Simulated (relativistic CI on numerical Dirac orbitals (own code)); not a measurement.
**One change at a time: Lr XXXI**

Base calculation: Dirac-Coulomb-Breit CI, KLI orbitals optimised for each configuration, a model potential for QED, unscaled Slater integrals.

CI space (outside the closed core [Kr] 4d10 4f14): 5s²5p⁶5d⁵, 5s²5p⁶5d⁴5f, 5s²5p⁵5d⁶, 5s²5p⁶5d⁴6s, 5s²5p⁶5d⁴5g, 5s²5p⁵5d⁵5f, 5s5p⁶5d⁶, 5s²5p⁶5d⁴6p, 5s²5p⁶5d³5f6s, 5s²5p⁵5d⁵5g, 5s5p⁶5d⁵5f, 5s²5p⁶5d³6s6p, 5s²5p⁶5d⁴6d, 5s²5p⁶5d⁴7s, 5s²5p⁶5d³6s², 5s²5p⁶5d²5f6s², 5s²5p⁶5d²5g6s², 5s²5p⁵5d³5f6s², 5p⁶5d⁷, 5p⁵5d⁸, 5p⁵5d⁷5f. Double excitations out of closed p, d and f shells are left out; levels of such configurations are missing from the list, as are those of other unlisted configurations, and high levels can miss mixing partners. These lack a partner that the ground configuration has and come out too high: 5s²5p⁵5d⁵5g.

The lowest level and the first level of each name with at least 55 % of one term (blank where a level has no safe partner in the second run):

| Level | Base (cm⁻¹) | Shift (cm⁻¹) |
| --- | --- | --- |
| 5s²5p⁶5d⁵ ²D5/2 | 0 | 0 |
| 5s²5p⁶5d⁵ ²D3/2 | 255829 | +5 |
| 5s²5p⁶5d⁵ ⁴G9/2 | 350316 | +8 |
| 5s²5p⁶5d⁵ ²I13/2 | 359626 | +9 |
| 5s²5p⁶5d⁵ ⁴D1/2 | 359935 | +8 |
| 5s²5p⁶5d⁵ ²G7/2 | 386168 | +13 |
| 5s²5p⁶5d⁵ ⁴F5/2 | 392430 | +6 |
| 5s²5p⁶5d⁵ ²P3/2 | 461135 | +22 |
| 5s²5p⁵5d⁶ ⁴H°13/2 | 1439175 | +1000 |
| 5s²5p⁵5d⁶ ⁴I°15/2 | 1467005 | +1002 |

At this charge energies of transitions that change n are usually good to better than 1 %, and those within a shell (Δn = 0) to a few per cent. Terms inside the open d or f shell come out 10 to 20 % too wide with unscaled integrals.

**Question.** One thing was changed in a second run, which moved the levels as shown. Which?
A. QED terms removed
B. Breit term removed
C. configuration mixing switched off
D. one mean potential for all configurations
E. only the first configuration
F. P86 correlation estimate

**Answer.** F. P86 correlation estimate. A correlation estimate moves all levels of a configuration together before mixing; mixed levels move by a weighted share.

LS names give the leading component of a level, which can be under half, so a name can repeat, a term be missing and a line seem to break the LS rules.

Time and hardware: two timed runs behind this took 18 s of wall time each, on one thread of Arm Neoverse V2. The hosts were shared with other jobs.
